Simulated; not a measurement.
The numbers below are computed, except where a source is named.
All-electron atom: the krypton ion Kr+ in [Ar] 3d10 4s2 4p4 5p1 (not the ground configuration). Code: a radial shooting solver on a logarithmic mesh with Libxc functionals. Model: Dirac Kohn-Sham, PBE, spin-unpolarised, spherical densities, point nucleus; open shells fill j = l - 1/2 first.

Unscreened Slater integrals over Kohn-Sham orbitals (eV). Large and small components are both included. Empty in this configuration: 5p3/2.

\begin{tabular}{lr}
integral & value \\ \hline
F0(5p1/2,5p1/2) & 4.7739 \\
F0(5p1/2,4p3/2) & 6.0590 \\
G2(5p1/2,4p3/2) & 0.37626 \\
F0(5p1/2,4p1/2) & 6.0697 \\
G0(5p1/2,4p1/2) & 0.29547 \\
F0(5p1/2,4s1/2) & 6.1453 \\
G1(5p1/2,4s1/2) & 0.44521 \\
F0(5p1/2,5p3/2) & 4.7445 \\
G2(5p1/2,5p3/2) & 2.5933 \\
F0(4p3/2,4p3/2) & 13.941 \\
F2(4p3/2,4p3/2) & 7.3323 \\
F0(4p3/2,4p1/2) & 14.067 \\
G2(4p3/2,4p1/2) & 7.3912 \\
F0(4p3/2,4s1/2) & 14.959 \\
G1(4p3/2,4s1/2) & 9.9751 \\
F0(4p3/2,5p3/2) & 5.9912 \\
F2(4p3/2,5p3/2) & 1.3194 \\
G0(4p3/2,5p3/2) & 0.29419 \\
G2(4p3/2,5p3/2) & 0.37499 \\
F0(4p1/2,4p1/2) & 14.198 \\
F0(4p1/2,4s1/2) & 15.121 \\
G1(4p1/2,4s1/2) & 10.178 \\
F0(4p1/2,5p3/2) & 6.0017 \\
G2(4p1/2,5p3/2) & 0.37592 \\
F0(4s1/2,4s1/2) & 16.276 \\
F0(4s1/2,5p3/2) & 6.0761 \\
G1(4s1/2,5p3/2) & 0.45735 \\
F0(5p3/2,5p3/2) & 4.7160 \\
F2(5p3/2,5p3/2) & 2.5807 \\
\end{tabular}

Cost: the run behind this needed 0.13 s (wall time) on one thread (processor not recorded).
